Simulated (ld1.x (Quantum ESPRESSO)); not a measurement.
## Md PAW: all-electron and pseudo phase curves

Md, PAW, made with ld1.x (Quantum ESPRESSO) 7.5 (PBE, fully relativistic). Core [Xe] 4f14 5d10, reference 5f13 6s2 6p6 6d1 7s1 7p0. Waves: 6s (bound): rcut 1.55, rcutus 2.05 bohr; 7s (bound): rcut 1.55, rcutus 2.05 bohr; 6p (bound): rcut 2.35, rcutus 2.95 bohr; 7p (bound, empty): rcut 2.35, rcutus 2.95 bohr; 6d (bound): rcut 3.45, rcutus 3.65 bohr; 6d channel at 0.5 Ry: rcut 3.45, rcutus 3.65 bohr; 5f (bound): rcut 1.05, rcutus 1.35 bohr; 5f channel at 4.3 Ry: rcut 1.05, rcutus 1.35 bohr. Local part: all-electron potential smoothed inside 1.80 bohr (lloc = -1). Core correction: a·sin(br)/r model core, default radius (ld1.x builds one for every PAW set, though the input has nlcc=.false.). Augmentation charge: BESSEL, radius 1.15 bohr.

Open shells are filled in proportion to 2j + 1 (rel_dist='average').

The phase is arctan(r·u′/u) with u = r·R(r), unwrapped; energies in Ry, scanned from -7 to 5 Ry. A pole is an energy at which the radial function vanishes at the test radius. The pseudo phase is shifted by a multiple of π to meet the all-electron one at the reference energy, and phase errors are pseudo minus all-electron; the curves can meet again beyond the range given. Levels narrower than the energy grid can be missing from the lists of poles.

**Question.** For each channel, where are the poles, and over which energies does the pseudopotential scatter like the atom?

**Answer.**

| channel | radius (bohr) | reference energy (Ry) | poles, all-electron | poles, pseudo | unbroken range about the reference energy with phases within 0.05 rad | phase error 1 Ry above the reference energy (rad) |
| --- | --- | --- | --- | --- | --- | --- |
| s | 3.97 | -0.32 | 0.32, 4.05 | 0.32, 4.06 | the whole range | +0.000 |
| p3/2 | 3.97 | -0.07 | -1.61, 1.49 | -1.92, -1.61, 1.20, 4.39 | -1.6 to 1.0 | -0.047 |
| d3/2 | 3.97 | -0.07 | 0.24, 2.94 | 0.24, 0.88, 4.60 | below 0.8 | -2.940 |
| d5/2 | 3.97 | -0.04 | 0.33, 3.09 | 0.33, 3.35 | -0.4 to 1.4 | +0.002 |
| f7/2 | 3.97 | -0.33 | -0.32, 2.10 | -0.32, 2.10 | the whole range | +0.000 |

The ghost test of this file was not conclusive.

Phases in the d5/2 channel:

| E (Ry) | all-electron | pseudo |
| --- | --- | --- |
| -7.00 | 1.475 | 1.475 |
| -6.48 | 1.472 | 1.472 |
| -5.96 | 1.467 | 1.467 |
| -5.44 | 1.462 | 1.462 |
| -4.92 | 1.457 | 1.457 |
| -4.40 | 1.450 | 1.450 |
| -3.88 | 1.442 | 1.442 |
| -3.36 | 1.433 | 1.433 |
| -2.84 | 1.420 | 1.420 |
| -2.32 | 1.404 | 1.403 |
| -1.80 | 1.380 | 1.380 |
| -1.28 | 1.342 | 1.341 |
| -0.76 | 1.262 | 1.261 |
| -0.24 | 0.860 | 0.861 |
| 0.28 | -1.525 | -1.525 |
| 0.80 | -1.818 | -1.817 |
| 1.32 | -2.503 | -2.467 |
| 1.84 | -4.318 | -4.276 |
| 2.36 | -4.591 | -4.568 |
| 2.88 | -4.686 | -4.662 |
| 3.40 | -4.747 | -4.717 |
| 3.92 | -4.810 | -4.759 |
| 4.44 | -4.913 | -4.802 |
| 4.96 | -5.320 | -4.860 |

The run behind this took 4.9 s of wall time on one thread (processor not recorded).
